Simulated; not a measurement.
**A rate constant, worked out**

An elementary step of C2H9NSi, singlet (C₂H₉NSi (CN(C)[SiH3]) → C₂H₇NSi ([CH2][N]([CH3])[SiH2]) + H₂; Si–H, C–H broken or loosened, H–H formed or tightened). The start structure is the reactant molecule, and the electronic barrier above it is 3.067 eV by CCSD(T) at an estimated basis limit (MP2 extrapolated from triple and quadruple zeta, plus CCSD(T) − MP2 in triple zeta). Program: an electronic-structure code. Basis: def2-TZVPP and def2-QZVPP. Cores are frozen in the correlated methods. Extrapolation: Hartree–Fock as exp(−7.88 √X), correlation as X^−2.97. Harmonic wavenumbers at PBE0-D4/def2-TZVP, in cm⁻¹:

Start: 123, 137, 221, 245, 267, 359, 680, 691, 715, 914, 970, 972, 1035, 1093, 1121, 1169, 1242, 1326, 1441, 1468, 1471, 1480, 1500, 1521, 2158, 2219, 2226, 2976, 2980, 3033, 3040, 3111, 3113.

Saddle: 549i, 116, 259, 281, 359, 425, 586, 600, 671, 687, 735, 750, 929, 950, 1015, 1023, 1105, 1123, 1137, 1290, 1416, 1444, 1480, 1494, 1556, 2136, 2172, 2575, 3044, 3114, 3158, 3159, 3268.

Work out the transition-state-theory rate constant at 500 K from these numbers alone (harmonic vibrations; rotation, path degeneracy and anharmonicity left out), and the Wigner tunnelling factor. Use 1 cm⁻¹ = 1.2398 × 10⁻⁴ eV and k_B = 8.617 × 10⁻⁵ eV/K.

Zero-point energies, half the sums: start 47017/2 cm⁻¹ = 2.9147 eV; saddle, real modes only, 44057/2 cm⁻¹ = 2.7312 eV.
Barrier with zero-point energy: 3.067 + 2.7312 − 2.9147 = 2.8835 eV.
k_BT = 0.04309 eV, so the barrier is 66.92 k_BT.
Vibrational partition functions from the zero-point level, ln q = −Σ ln(1 − exp(−hν/k_BT)): start 5.782, saddle 4.711.
k = (k_BT/h) exp(ln q‡ − ln q) exp(−E0/k_BT), with log₁₀(k_BT/h in s⁻¹) = 13.02: log₁₀ k = 13.02 + (-1.071 − 66.92)/2.3026 = -16.51, so k ≈ 3 × 10^(-17) s⁻¹.
Wigner factor: 1 + (hν‡/k_BT)²/24 = 1 + (1.58)²/24 = 1.10. A change of 1 kcal/mol (0.043 eV) in the barrier would change k by a factor of 2.7 at this temperature.

No T1 diagnostic of these runs exceeds 0.020. The restricted Hartree–Fock reference is unstable towards an unrestricted one at one or more of these structures.

Labels in which every atom is bracketed show which atoms are joined, not bond orders.

For scale, one of the runs: CCSD(T)/def2-TZVPP, 261 basis functions, launched by `dft run in.yaml --threads 4 --pin off --events-out ev --progress --plain --max-ram 9574MiB`. Hardware: 4 CPU threads of an Arm Neoverse V2, shared host. Wall time 110 s; peak host memory 6.2 GiB.
